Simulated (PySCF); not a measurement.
Computed structure and properties of [Dy(mal)]+

System: [Dy(mal)]+ (singlet in the valence; each metal's 4f electrons, 10 of them, lie in its core potential, out of spins and levels); start: template (C2v). Method: PySCF 2.14.0, RKS PBE0, Dy lcecp-0-SVP with ECP56, O def2-SVP, C def2-SVP, H def2-SVP; non-relativistic Hamiltonian with scalar-relativistic core potentials where named; density fitting; no spin-orbit coupling.

Input of the relaxation:

```python
mol = gto.M(atom='''
Dy     0.00000     0.00000    -0.92051
O      1.40000    -0.00000     1.27929
O     -1.40000     0.00000     1.27929
C      1.24000    -0.00000     2.53929
C     -1.24000     0.00000     2.53929
C      0.00000     0.00000     3.19929
H      2.17000    -0.00000     3.13929
H     -2.17000     0.00000     3.13929
H      0.00000     0.00000     4.27929''',
    basis={'Dy': 'lcecp-0-SVP', 'O': 'def2-SVP', 'C': 'def2-SVP', 'H': 'def2-SVP'},
    ecp={'Dy': 'lcecp-0-SVP'},
    charge=1, spin=0)
mf = dft.RKS(mol, xc='PBE0')
mf.grids.atom_grid = (50, 194)  # f atoms: unpruned, at least (60, 302)
mf = mf.density_fit()  # fitting sets: Dy AutoAux, O def2-universal-JKFIT, C def2-universal-JKFIT, H def2-universal-JKFIT
mf.conv_tol = 1e-08; mf.max_cycle = 55
mf.kernel(dm0)  # dm0: converged density of the start geometry
# quasi-Newton relaxation in Cartesian coordinates to a largest gradient under 0.00045 Eh/bohr, steps kept in the point group
```

Run from Python with OMP_NUM_THREADS=2; the lines above give its settings. Where DIIS fails, smearing, a level shift and second-order steps follow.
It took 38 s on 2 threads of AMD EPYC 7R13 Processor (Zen 3), on a shared host, from the converged density of the start.

Course of the relaxation:

| step | energy above end (eV) | largest force component within the symmetry (eV/Å) |
| --- | --- | --- |
| 0 | 1.0550 | 3.675 |
| 1 | 0.6140 | 3.185 |
| 2 | 0.0144 | 0.310 |
| 3 | 0.0016 | 0.208 |
| 4 | 0.0002 | 0.053 |
| 5 | 0.0001 | 0.022 |
| 6 | 0.0000 | 0.012 |

Relaxed geometry (C2v):

```xyz
9

Dy    0.0000    0.0000   -0.5269
O     1.3995    0.0000    1.2229
O    -1.3995    0.0000    1.2229
C     1.2333    0.0000    2.4844
C    -1.2333    0.0000    2.4844
C     0.0000    0.0000    3.1456
H     2.1497    0.0000    3.1021
H    -2.1497    0.0000    3.1021
H     0.0000    0.0000    4.2362
```

```csv
contact,Å
Dy1–O2 (mal),2.241
```

On the finer grid (75, 302):

The HOMO is not given (4f levels lie in the core). The LUMO is not given (4f levels lie in the core), the dipole about the centre of mass is 3.62 D and the set of Mulliken populations of Dy1 outside the core potential is s 2.11, p 6.08, d 0.45, f 0.02. The D3(BJ) dispersion energy (not in the energies) is -0.198 eV.

```csv
atom,Mulliken (e),Löwdin (e),spin (e)
Dy1,1.34,1.15,0.00
O2,-0.46,-0.25,0.00
O3,-0.46,-0.25,0.00
C4,0.27,0.18,0.00
C5,0.27,0.18,0.00
C6,-0.20,-0.17,0.00
H7,0.08,0.05,0.00
H8,0.08,0.05,0.00
H9,0.08,0.06,0.00
```

The 4f levels lie in the core potential and are missing. Their spin isn't counted.

On the grid (50, 194), as all that follows. Harmonic modes: a minimum; lowest 122 cm⁻¹ (negative: unstable), highest 3250 cm⁻¹, zero-point energy 1.564 eV.

Taking off one mal (charge -1, singlet; the rest: singlet) in vacuum, both parts rigid, costs 14.41 eV; the small basis without counterpoise inflates it. Most of it is the attraction of opposite charges; other ways to part are cheaper, and one spin state was tried for the rest.

Rigid scan of mal along the line from its metal:

```tsv
distance to the donors' midpoint (Å)	energy (eV)
1.45	0.927
1.55	0.378
1.65	0.086
1.75	0.000
1.85	0.072
1.95	0.261
2.15	0.865
2.45	2.013
2.85	3.530
3.35	5.052
```

One start shape was tried, so this needn't be the lowest isomer.

An lcecp potential fixes the number of 4f electrons, so in runs with it no electron can move into or out of that shell; real Dy(II) is rare or takes another configuration.
